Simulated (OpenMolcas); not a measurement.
An OpenMolcas run meant for Rn II (ANO-RCC-VTZP, DKH2; inactive shells 1s 2s 2p 3s 3p 3d 4s 4p 4d 4f 5s 5p 5d; intended active space 7 electrons in 4 orbitals (6s 6p)). One step of its input:

```
&RASSCF
FileOrb=start.orb
Symmetry=2
Spin=2
nActEl=8 0 0
Inactive=20 19
Ras2=1 3
CIRoot=3 3 1
SDav=3
CIMx=300
Iter=91 100
PrWF=0.3
OrbListing=Nothing
MaxOrb=0
Atom
CIOnly
>>> COPY $Project.JobIph JOB001
```

Lines from the output:

```
--- SEWARD ---
Basis set label: RN.ANO-RCC...8S7P5D3F2G.

      Electronic valence basis set:
      ------------------
      Associated Effective Charge  86.000000 au
      Associated Actual Charge     86.000000 au
      Nuclear Model: Point charge

      Shell  nPrim  nBasis  Cartesian Spherical Contaminant
         s      25       8        X
         p      22       7        X
         d      16       5                 X
         f      12       3                 X
         g       4       2                 X
                  Relativistic Douglas-Kroll-Hess integrals:
                    - DKH order of Hamiltonian: 2
                    - DKH order of Properties : 0
                  Atomic mean-field integrals
--- RASSCF ---

 Nr of active orbitals     NAC=   4
 Spin degeneracy         ISPIN=   2
 There can be no such wave function.
 ************************************************
--- Stop Module: rasscf at  /rc=_RC_INPUT_ERROR_ ---
.####################.
.# User input error #.
.####################.
```

Problem. What is wrong with the input?

Solution. nActEl holds one electron too many for this ion, which clashes with the multiplicity.

Time and hardware: the OpenMolcas run behind this lasted 0.32 s of wall time on one thread (processor not recorded). Launch command: `OMP_NUM_THREADS=1 MOLCAS_MEM=2252 MOLCAS_PROJECT=a pymolcas a.inp > a.log`.
